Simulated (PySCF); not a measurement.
# Assignment exercise: C$_{6}$H$_{4}$FNO$_{2}$

Bonds (- single, = double, # triple, : aromatic): O1=N2 1.212 Å, N2-O3 1.212 Å, N2-C4 1.463 Å, C4:C5 1.385 Å, C5:C6 1.382 Å, C6:C7 1.384 Å, C7-F8 1.331 Å, C7:C9 1.384 Å, C9:C10 1.382 Å, C10:C4 1.385 Å. C5 carries H11; C6 carries H12; C9 carries H13; C10 carries H14. Formal charges: N2 +1, O3 -1.

All values are calculated (PySCF): GIAO B97-2/pcSseg-2 shieldings, geometry from PBE0-D3(BJ)/def2-TZVP. A single conformation, averaged over atoms made equivalent by symmetry, fast rotation or ring inversion, no relativistic terms, no solvent model.

References, each an isolated molecule treated in the same way: TMS for ¹³C (σ = 185.38 ppm), ¹H (σ = 31.64 ppm).

(1) Assign these signals to the numbered atoms. ¹³C{¹H} NMR (computed): δ 177.3, 150.5, 134.7, 121.5.

(2) Assign these signals to the numbered atoms. ¹H NMR (600 MHz, computed): δ 8.79 (m, 2H), 7.32 (m, 2H).

## Answers

(1) 
177.3 → C7, aromatic carbon bearing fluorine: an ipso carbon deshielded by its heteroatom
150.5 → C4, aromatic carbon bearing nitrogen: an ipso carbon deshielded by its heteroatom
134.7 → C5/C10, aromatic CH: the aromatic region
121.5 → C6/C9, aromatic CH

(2) 
| δ (ppm) | atoms | environment | reason |
| --- | --- | --- | --- |
| 8.79 | H11/H14 | hydrogen on an aromatic CH | it sits in the deshielding region of the aromatic ring current |
| 7.32 | H12/H13 | hydrogen on an aromatic CH | – |

Splittings by ¹⁹F in the carbon and heteronuclear signals aren't shown, as no couplings were computed. Shifts are as computed. Against solution values, carbons near 30 ppm lie about +3 ppm off and those near 130 ppm about +7 ppm. Of 1309 compounds with measured shifts, 239 miss one by over three times the rms of a fit or turn the order of signals round; such compounds aren't used in these exercises. Multiplicities follow the n + 1 count of equivalent neighbours, as no J values were calculated; m marks all less simple cases, F and P coupling included.

Cost: the B97-2/pcSseg-2 NMR shielding run behind this (14 atoms in its input) took 32 s on 2 threads of AMD EPYC 9R45, with a peak memory of 2.8 GiB. The host was shared with other jobs, which can slow a run.
